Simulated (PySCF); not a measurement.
Species: C₃H₈GeSi.
Geometry (GFN2-xTB, Å), atoms numbered from 1 in this order:
```
atom  x, y, z in Å
C1     2.9482    0.8098   -0.2499
C2     1.7015    0.1569    0.0782
C3     0.6650   -0.3936    0.3557
Si4   -0.9466   -1.1926    0.7538
Ge5   -2.6791    0.1117   -0.1214
H6     3.4709    1.0947    0.6631
H7     2.7559    1.7046   -0.8419
H8     3.5826    0.1346   -0.8240
H9    -0.9546   -2.5368    0.1630
H10   -1.0605   -1.3002    2.2138
H11   -4.0656   -0.4161    0.1229
H12   -2.7637    1.5174    0.4001
H13   -2.6584    0.3101   -1.6098
```

PySCF, density fitting, gas phase, GFN2-xTB geometry. The standard run uses grid level 2 after a coarse-grid start, the def2-universal JK fitting basis (with tight functions added where the orbital basis needs them), an energy threshold of 1e-9 Eh and DIIS. The changed runs have no coarse-grid stage.

Task: Standard PBE0/def2-SVPD: E = -2484.601536 Eh, HOMO -7.567 eV, LUMO -0.069 eV, dipole 1.725 D, 11 cycles (coarse-grid cycles included). What changes at PBE0/def2-SVPD with: grid level 1?

Result: E = -2484.601540 Eh (-0.004 mEh), HOMO -7.567 eV (0.000), LUMO -0.069 eV (0.000), dipole 1.724 D (-0.001), 10 SCF cycles. The result matches the standard run within 0.02 mEh and 0.003 eV.

The cycles:
```
cycle   1  E = -2484.5585296045  dE = -2.983e-01  |g| = 4.742e-01  |ddm| = 6.792e+00
cycle   2  E = -2484.5481247404  dE =  1.040e-02  |g| = 5.123e-01  |ddm| = 1.887e+00
cycle   3  E = -2484.5984791177  dE = -5.035e-02  |g| = 1.074e-01  |ddm| = 7.988e-01
cycle   4  E = -2484.6010107636  dE = -2.532e-03  |g| = 4.520e-02  |ddm| = 1.926e-01
cycle   5  E = -2484.6015259399  dE = -5.152e-04  |g| = 7.057e-03  |ddm| = 6.785e-02
cycle   6  E = -2484.6015393824  dE = -1.344e-05  |g| = 1.631e-03  |ddm| = 1.993e-02
cycle   7  E = -2484.6015400532  dE = -6.709e-07  |g| = 2.489e-04  |ddm| = 5.750e-03
cycle   8  E = -2484.6015400740  dE = -2.071e-08  |g| = 6.053e-05  |ddm| = 6.132e-04
cycle   9  E = -2484.6015400750  dE = -1.083e-09  |g| = 1.982e-05  |ddm| = 1.999e-04
cycle  10  E = -2484.6015400751  dE = -9.777e-11  |g| = 3.515e-06  |ddm| = 4.337e-05
```

Task: Standard PBE0/pcSseg-1: E = -2484.789143 Eh, HOMO -7.578 eV, LUMO 0.021 eV, dipole 1.728 D, 12 cycles (coarse-grid cycles included). What changes at PBE0/pcSseg-1 with: level shift 0.2 Eh?

Result: E = -2484.789143 Eh (0.000 mEh), HOMO -7.578 eV (0.000), LUMO 0.021 eV (0.000), dipole 1.728 D (0.000), 11 SCF cycles. The result matches the standard run within 0.02 mEh and 0.003 eV; such settings steer the iterations and don't enter the energy expression.

The cycles:
```
cycle   1  E = -2484.7273760668  dE = -3.457e-01  |g| = 8.226e-01  |ddm| = 3.519e+00
cycle   2  E = -2484.7515826768  dE = -2.421e-02  |g| = 6.670e-01  |ddm| = 8.647e-01
cycle   3  E = -2484.7879921373  dE = -3.641e-02  |g| = 6.141e-02  |ddm| = 3.546e-01
cycle   4  E = -2484.7889832417  dE = -9.911e-04  |g| = 2.560e-02  |ddm| = 1.068e-01
cycle   5  E = -2484.7891299788  dE = -1.467e-04  |g| = 5.987e-03  |ddm| = 2.601e-02
cycle   6  E = -2484.7891418089  dE = -1.183e-05  |g| = 1.479e-03  |ddm| = 1.098e-02
cycle   7  E = -2484.7891426025  dE = -7.936e-07  |g| = 4.414e-04  |ddm| = 3.152e-03
cycle   8  E = -2484.7891426751  dE = -7.263e-08  |g| = 1.974e-04  |ddm| = 9.138e-04
cycle   9  E = -2484.7891426891  dE = -1.397e-08  |g| = 6.695e-05  |ddm| = 3.272e-04
cycle  10  E = -2484.7891426911  dE = -1.990e-09  |g| = 1.739e-05  |ddm| = 1.403e-04
cycle  11  E = -2484.7891426913  dE = -2.442e-10  |g| = 6.011e-06  |ddm| = 5.153e-05
```

Time and hardware: 4 timed runs behind this (inputs of 13 atoms) took 18 to 29 s of wall time each, on one thread of Arm Neoverse V1. Of these: PBE0/pcSseg-1 NMR shielding (2 runs), 25 s each; TDDFT PBE0/def2-SVPD, 29 s. The times give a sense of scale, and aren't a controlled comparison. The hosts were shared with other jobs, which can slow a run.
